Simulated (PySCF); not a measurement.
**Rotational lines of HgAt⁺**

Lines J+1 ← J of the vibrational ground state, computed from RHF-CCSD(T) constants of HgAt⁺, ¹Σ⁺ (singlet), closed shell (basis Hg def2-SVP with ECP60, At def2-SVP with ECP60; scalar-relativistic core potentials; PySCF 2.14; masses 201.9706 and 209.9871 u), in MHz:

```csv
J,ν (MHz)
0,1317.8
1,2635.5
2,3953.3
3,5271.0
4,6588.8
```

Question: Find B0 and the effective bond length r0; with αe = 5.81e-05 cm⁻¹, find Re.

Answer: ν = 2B0(J+1) − 4D(J+1)³ gives B0 = 0.021978 cm⁻¹. With the reduced mass μred = 102.95 u, r0 = √(16.8576/(μred·B0)) (u, cm⁻¹, Å) = 2.7295 Å. Be = B0 + αe/2 = 0.022007 cm⁻¹ gives Re = 2.728 Å.

Correlated steps freeze 4 core orbitals. These are scalar-relativistic numbers at best; spin–orbit coupling would shift them, the dissociation energy most.
